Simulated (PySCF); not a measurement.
Ranking problems on computed properties.

Each SMILES stands for a single optimised conformer of the isolated species, non-relativistic unless stated; the electronic structure was computed with PySCF and density fitting.

Dipoles, sizes and rotational constants follow the conformer. The torsions of the flexible species, by atom-mapped SMILES:
- `[CH2:1]=[CH:2]/[CH:3]=[C:4](\[O:5][CH3:6])[CH:7]([F:8])[F:9]`: C1–C2–C3–C4 -179°, C3–C4–O5–C6 -157°, C3–C4–C7–F8 101°
- `[CH3:1]/[CH:2]=[CH:3]/[CH2:4][NH:5][CH3:6]`: C2–C3–C4–N5 112°, C3–C4–N5–C6 68°
- `[CH3:1][C:2](=[O:3])[O:4][Si@@H:5]([F:6])[CH:7]1[CH2:8][CH2:9][CH2:10]1`: C1–C2–O4–Si5 179°, C2–O4–Si5–F6 -178°, O4–Si5–C7–C8 -62°
- `[CH3:1][S@@:2](=[O:3])[c:4]1[cH:5][cH:6][c:7]([C:8]#[N:9])[s:10]1`: C1–S2–C4–C5 -113°
- `[CH3:1]/[CH:2]=[CH:3]/[P@@:4]([CH3:5])(=[O:6])[P:7]([CH3:8])[CH3:9]`: C2–C3–P4–C5 -128°, C3–P4–P7–C8 -175°
- `[CH3:1]/[CH:2]=[CH:3]/[C:4]([F:5])=[CH:6]\[S:7]([CH3:8])(=[O:9])=[O:10]`: C2–C3–C4–F5 -4°, C4–C6–S7–C8 -84°

The conformers of `C=C[C@@]1(C)O[SiH2]OC[C@@H]1F` aren't listed.

Task: Rank by HOMO–LUMO gap, lowest first (PBE0/pcSseg-1 at GFN2-xTB geometries).
A. `C/C=C/CNC`
B. `c1cc2SC[C@@H](c2cc1)F`
C. `C=C[C@@]1(C)O[SiH2]OC[C@@H]1F`
D. `C=C/C=C(\OC)C(F)F`
E. `CC(=O)O[Si@@H](F)C1CCC1`

Result: D (5.39 eV), B (5.57 eV), A (6.68 eV), C (7.75 eV), E (8.14 eV).

Task: Rank by smallest rotational constant, lowest first (GFN2-xTB).
A. `C[S@@](=O)c1ccc(C#N)s1`
B. `c1ccc2[C@@H](F)CSc2c1`
C. `C=C/C=C(\OC)C(F)F`
D. `C/C=C/CNC`
E. `C/C=C/[P@@](C)(=O)P(C)C`

Result: A (0.492 GHz), E (0.649 GHz), B (0.719 GHz), C (0.791 GHz), D (1.409 GHz).

Task: Give the two extremes of that set in cm⁻¹.

Result: `C[S@@](=O)c1ccc(C#N)s1`: 0.0164 cm⁻¹; `C/C=C/CNC`: 0.0470 cm⁻¹.

Task: Rank by dipole moment, highest first (PBE0/pcSseg-1 at GFN2-xTB geometries).
A. `C/C=C/CNC`
B. `C=C/C=C(\OC)C(F)F`
C. `C/C=C/C(F)=C\S(C)(=O)=O`
D. `C[S@@](=O)c1ccc(C#N)s1`
E. `F[C@H]1CSC2=CC=CC=C21`

Result: C (4.98 D), D (2.79 D), B (2.07 D), A (1.24 D), E (0.87 D).

Task: Give the two extremes of that set in atomic units.

Result: `F[C@H]1CSc2ccccc21`: 0.34 au; `C/C=C/C(F)=C\S(C)(=O)=O`: 1.96 au.

Task: Rank by HOMO energy, lowest first (PBE0/pcSseg-1 at GFN2-xTB geometries).
A. `C1CC([Si@H](F)OC(=O)C)C1`
B. `C=C/C=C(\OC)C(F)F`
C. `C/C=C/[P@@](C)(=O)P(C)C`
D. `F[C@H]1CSc2ccccc21`
E. `C/C=C/CNC`
F. `C/C=C/C(F)=C\S(C)(=O)=O`

Result: A (-8.12 eV), F (-7.49 eV), C (-6.63 eV), B (-6.35 eV), D (-6.25 eV), E (-6.13 eV).

Time and hardware: 8 timed runs behind this (PBE0/pcSseg-1 NMR shielding; inputs of 15 to 23 atoms) took 15 s to 1.9 min of wall time each (median 57 s), on one thread of various Arm Neoverse and Intel Xeon processors (where recorded). Some hosts were shared, so the times are rough.
